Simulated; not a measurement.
C$_{6}$H$_{5}$, charge +1, singlet, geometry from GFN2-xTB (a state made from the parent by changing its charge); SVWN5/cc-pVTZ run with an electronic-structure code.

Input for the program:
Input:
```yaml
crystal:
  periodic: [false, false, false]
  atoms:
    - {symbol: C, position_ang: [-1.20625571, 0.30686346, 0.01768822]}
    - {symbol: C, position_ang: [-0.47037511, 1.40125300, 0.00954867]}
    - {symbol: C, position_ang: [0.89466640, 1.01448359, -0.01054969]}
    - {symbol: C, position_ang: [1.25177523, -0.31844333, -0.01835571]}
    - {symbol: C, position_ang: [0.30117292, -1.31869719, -0.00698579]}
    - {symbol: C, position_ang: [-1.08274824, -1.00614870, 0.01322593]}
    - {symbol: H, position_ang: [-0.76997613, 2.43505510, 0.01592288]}
    - {symbol: H, position_ang: [1.62193312, 1.81476787, -0.01917587]}
    - {symbol: H, position_ang: [2.30089124, -0.58533149, -0.03373968]}
    - {symbol: H, position_ang: [0.55764352, -2.36923774, -0.01278488]}
    - {symbol: H, position_ang: [-1.83990468, -1.77111870, 0.02234774]}
basis:
  gaussian:
    orbitals: cc-pVTZ
hamiltonian:
  xc: {name: SVWN5}
total_charge: 1
```

What the program printed (banner, timings and long lists left out):

```
Functional definition: SVWN5
1284 factors; their error is unknown
mean field evaluation 1: about -6217.1383 eV, gradient 9.0e1 eV
mean field evaluation 2: about -6160.5589 eV, gradient 1.6e2 eV
mean field evaluation 4: about -6236.6090 eV, gradient 1.1e1 eV
mean field evaluation 8: about -6236.9079 eV, gradient 1.4e-1 eV
mean field evaluation 16: about -6236.8817 eV, gradient 4.1e-4 eV
mean field -6236.88169497 eV, -229.2011747797 hartree, gradient 2.5e-5 eV, S^2 0.000000; 0 other end points of the search recorded, 0 dependent functions left out
reference -6236.88172951 eV, -229.2011760493 hartree; 20, 20 occupied and 230, 230 virtual orbitals, 1284 factors
Total energy: -6236.88172951 eV, -229.2011760493 hartree
```
